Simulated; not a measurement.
Correlation energies from several functionals, in hartree. Species: Cm3+ [Rn] 5f7; Li [He] 2s1; Ac3+ [Rn]; Po+ [Hg] 6p3. Calculated with a radial shooting solver on a logarithmic mesh with Libxc functionals: non-relativistic Kohn-Sham, LDA (Slater exchange, Perdew-Wang correlation), spin-polarised, spherical densities, point nucleus. Every spin shell is full or empty, so the densities are truly spherical. Functionals are evaluated on that one density, not self-consistently.

| functional | Cm3+ | Li | Ac3+ | Po+ |
|---|---|---|---|---|
| PW92 | -10.023 | -0.15016 | -9.1866 | -8.6983 |
| VWN5 | -10.062 | -0.15083 | -9.2228 | -8.7338 |
| PZ | -10.026 | -0.14953 | -9.1978 | -8.7046 |
| Wigner | -4.9823 | -0.10415 | -4.6735 | -4.4293 |
| P86 | -6.6941 | -0.052176 | -6.0963 | -5.7637 |
| PW91 | -6.4012 | -0.056852 | -5.8203 | -5.5028 |
| revTPSS | -6.0144 | -0.052013 | -5.4650 | -5.1677 |
| B95 | -7.4834 | -0.053623 | -6.7837 | -6.3716 |
| Tao-Mo | -5.8605 | -0.034351 | -5.3085 | -5.0151 |

Time and hardware: 4 timed runs behind this needed 0.07 to 0.29 s of wall time each, on one thread (processor not recorded).
